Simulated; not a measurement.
Neutral indium, configuration [Kr] 4d10 5s2 5p1.

Method: scalar-relativistic Kohn-Sham, PBE, spin-polarised, spherical densities, finite nucleus; open shells are filled with parallel spins first (spin-orbit coupling, left out, can overturn this in heavy ions); Fermi nuclear charge, rms radius 4.6156 fm; computed with a radial shooting solver on a logarithmic mesh with Libxc functionals.

Energy parts (eV):
part                       energy
total                 -160043.767
kinetic                166806.018
electron-nucleus      -386970.956
Hartree                 64461.424
exchange-correlation    -4340.253

Orbitals (lengths in bohr, moments of r in powers of bohr; <r^-3> diverges for s and p1/2):
| orbital | occ. | eigenvalue (eV) | <r^-3> | <r> |
|---|---|---|---|---|
| 1s up | 1 | -27752.71 | - | 0.02971 |
| 1s down | 1 | -27752.70 | - | 0.02971 |
| 2s up | 1 | -4155.393 | - | 0.1285 |
| 2s down | 1 | -4155.393 | - | 0.1285 |
| 2p up | 3 | -3729.785 | 4373 | 0.1122 |
| 2p down | 3 | -3729.779 | 4373 | 0.1122 |
| 3s up | 1 | -788.4793 | - | 0.3486 |
| 3s down | 1 | -788.4719 | - | 0.3486 |
| 3p up | 3 | -649.0845 | 800.6 | 0.3471 |
| 3p down | 3 | -649.0760 | 800.6 | 0.3471 |
| 3d up | 5 | -432.6598 | 109.9 | 0.3244 |
| 3d down | 5 | -432.6531 | 109.9 | 0.3243 |
| 4s up | 1 | -119.6039 | - | 0.8481 |
| 4s down | 1 | -119.5902 | - | 0.8480 |
| 4p up | 3 | -78.0833 | 139.9 | 0.9219 |
| 4p down | 3 | -78.0667 | 139.9 | 0.9217 |
| 4d up | 5 | -18.6044 | 12.28 | 1.185 |
| 4d down | 5 | -18.5305 | 12.35 | 1.180 |
| 5s up | 1 | -8.4431 | - | 2.619 |
| 5s down | 1 | -7.8669 | - | 2.599 |
| 5p up | 1 | -2.7785 | 6.274 | 3.704 |
| 5p down | 0 | -2.1206 | 6.372 | 3.714 |

The highest occupied level is 5p up at -2.779 eV. The spin density at the nucleus is -0.9634 e/bohr^3 (1s -0.0443, 2s 0.0213, 3s 0.0057, 4s 0.0235, 5s -0.9695). The density falls to 0.001 e/bohr^3 at r = 4.63 bohr. For comparison, the ionisation energy in NIST's Atomic Spectra Database is 5.786 eV (measured). In exact Kohn-Sham theory the highest level is minus the ionisation energy, but local and semilocal functionals leave it too shallow, through self-interaction and a potential that decays too fast; potentials with the right tail come closer.

Run on one thread of a shared host, so times are rough (Arm Neoverse V2): 0.24 s of CPU time, 0.24 s wall, 15 iterations on 2440 mesh points.
